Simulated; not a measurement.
CH₂BCl₂InO, SMILES `[Cl][In]([Cl])[CH]1BO1`. Total charge 0; spin multiplicity 1. In takes the def2 core potential.

| atom | x (Å) | y (Å) | z (Å) |
| --- | --- | --- | --- |
| Cl1 | 2.806 | -0.172 | -1.339 |
| In2 | 1.110 | 0.967 | -0.247 |
| Cl3 | 1.434 | 3.260 | -0.157 |
| C4 | -0.620 | -0.013 | 0.511 |
| B5 | -1.229 | -1.254 | -0.103 |
| O6 | -0.431 | -1.448 | 0.941 |
| H7 | -1.187 | 0.562 | 1.240 |
| H8 | -1.882 | -1.901 | -0.846 |

Question: What are the harmonic wavenumbers in cm⁻¹ at PBE0-D4/def2-TZVP (finite differences of forces, unscaled)? (Estimate.)

Answer: the program gave: 37, 51, 87, 94, 223, 247, 357, 373, 512, 713, 777, 882, 970, 1086, 1212, 1440, 2768, 3134.

Question: Is this a minimum?

Answer: Yes, all 18 modes are real.

Question: Give the ideal-gas thermochemistry at 298.15 K and 1 bar (rigid rotor, harmonic oscillator; point group C1, symmetry number 1).

Answer: Zero-point energy 89.5 kJ/mol; H(298) − E = 113.8 kJ/mol; entropy 405.3 J/(mol·K), of which translation 176.5, rotation 124.6, vibration 104.2; G(298) − E = -7.1 kJ/mol. Modes under 100 cm⁻¹ are hindered rotations or soft bends, so the harmonic entropy is rough.

Question: And at 400, 500, 600, 800 and 1000 K?

Answer: 
| T (K) | H − E (kJ/mol) | S (J/mol/K) | G − E (kJ/mol) |
| --- | --- | --- | --- |
| 400 | 125.9 | 440.1 | -50.2 |
| 500 | 138.9 | 469.2 | -95.7 |
| 600 | 152.8 | 494.6 | -143.9 |
| 800 | 182.5 | 537.2 | -247.2 |
| 1000 | 213.9 | 572.2 | -358.3 |

Wall-clock times of runs on this molecule (8 atoms): PBE0-D4/def2-TZVP relaxation, 55 s; PBE0-D4/def2-TZVP vibrational analysis, 2.4 min. They ran on 4 threads of Intel Xeon Platinum 8488C. The hosts were shared, so the times are rough. The program was a development build.
